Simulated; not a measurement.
Input for the program:
Input:
```yaml
crystal:
  periodic: [false, false, false]
  atoms:
    - {symbol: N, position_ang: [-0.00151377, 0.00360521, 0.12945433]}
    - {symbol: H, position_ang: [0.00684846, 0.81704990, -0.47617765]}
    - {symbol: H, position_ang: [0.00374795, -0.84228634, -0.43000263]}
basis:
  gaussian:
    orbitals: cc-pVDZ
hamiltonian:
  xc: {name: B2PLYP}
magnetization: {spin_polarized: true, initial_magnetization: 1}
```

Question: Give the SCF-reference <S^2> at the level B2PLYP/cc-pVDZ run with an electronic-structure code.

Answer: 0.754

Question: Give the number of basis functions at the level B2PLYP/cc-pVDZ.

Answer: 24
